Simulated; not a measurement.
Reactions of CH$_{8}$FNSi$_{2}$, SMILES `N[SiH](F)C[SiH3]`.

Program: an electronic-structure code. Geometries: PBE0-D4/def2-TZVP. ΔE: electronic, gas phase. CCSD(T)/CBS adds triple-zeta CCSD(T) − MP2 to the extrapolated MP2 energy (def2 sets, frozen cores). This one scheme is used for every species. DFT in def2-TZVPP. B3LYP here is the variant with VWN-RPA as its local correlation; programs differ in this. For Ga outer-core shells are correlated without core-valence functions, which leaves a few kJ/mol of doubt a bond. Scalar relativity is left out up to krypton. One conformer a species, not always the lowest.

```tsv
reaction	B2PLYP (eV)	ωB97M-V (eV)	B3LYP-D4 (eV)	MP2/CBS(def2) (eV)	CCSD(T)/CBS(def2) (eV)
`N[SiH](F)C[SiH3]` + CH₃SH → `CS[SiH](N)F` + `C[SiH3]`	-0.58	-0.54	-0.58	-0.59	-0.56
`N[SiH](F)C[SiH3]` + `Cl[BH][GaH2]` → `N[SiH](F)BCl` + `[SiH3][CH2][GaH2]`	0.22	0.28	0.23	0.21	0.22
`N[SiH](F)C[SiH3]` + H₂ → `C[SiH3]` + `N[SiH2]F`	-0.17	-0.05	-0.09	0.00	-0.06
`N[SiH](F)C[SiH3]` → `C[SiH](F)[SiH2]N`	0.50	0.57	0.46	0.58	0.52
`N[SiH](F)C[SiH3]` + `F[SiH3]` → `F[SiH2]C[SiH3]` + `N[SiH2]F`	0.00	0.02	0.02	0.02	0.02
`N[SiH](F)C[SiH3]` → `C[SiH](F)N[SiH3]`	-0.53	-0.48	-0.52	-0.51	-0.50
`N[SiH](F)C[SiH3]` + H₂S → `N[SiH](F)S` + `C[SiH3]`	-0.60	-0.55	-0.57	-0.58	-0.55
`N[SiH](F)C[SiH3]` + HCl → `F[SiH](Cl)C[SiH3]` + NH₃	-0.38	-0.37	-0.37	-0.41	-0.38
`N[SiH](F)C[SiH3]` + `N[SiH](F)S` → `N[Si@@H](F)S[Si@@H](N)F` + `C[SiH3]`	-0.61	-0.60	-0.63	-0.65	-0.61
`N[SiH](F)C[SiH3]` + H₂ → `F[SiH2]C[SiH3]` + NH₃	0.53	0.60	0.57	0.63	0.57
```

Largest T1 diagnostic: 0.014, for `Cl[BH][GaH2]`.

Wall times of runs on species here (2 to 13 atoms): PBE0-D4/def2-TZVPP single point (19 runs), 0.05 to 19 s each on 2 to 4 threads, plus one NVIDIA H100 GPU for one of the runs; CCSD(T)/def2-TZVPP single point (19 runs), 0.1 s to 4.4 min each on 2 to 4 threads, plus one NVIDIA H100 GPU for one of the runs. They ran on various AMD EPYC, Arm Neoverse and Intel Xeon processors (where recorded). Some hosts and some GPUs were shared, and the program was a development build.
